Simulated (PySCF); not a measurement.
Harmonic spectrum computed at PBE in the def2-TZVP basis family (core potentials from Rb on, PySCF, no spin–orbit coupling):

```tsv
ω (cm⁻¹)	IR (km/mol, summed over degenerate members)	degeneracy
1121	74.0	1
1154	22.5	2
2504	0.0	1
2639	226	2
```

Task: Which molecule gave it? In each, all ligands are bound to the one heavy central atom.
A. InH₃ (singlet)
B. CmH₃ (octet)
C. CH₃ (doublet)
D. BH₃ (singlet)

Result: D. It has D3h symmetry with B–H 1.199 Å (×3).

Time and hardware: 4 timed runs behind this took 5.3 to 26 s of wall time each, on 2 to 4 threads of Arm Neoverse V1 or Intel Xeon Platinum 8488C (Sapphire Rapids), where recorded. Some shared hosts.
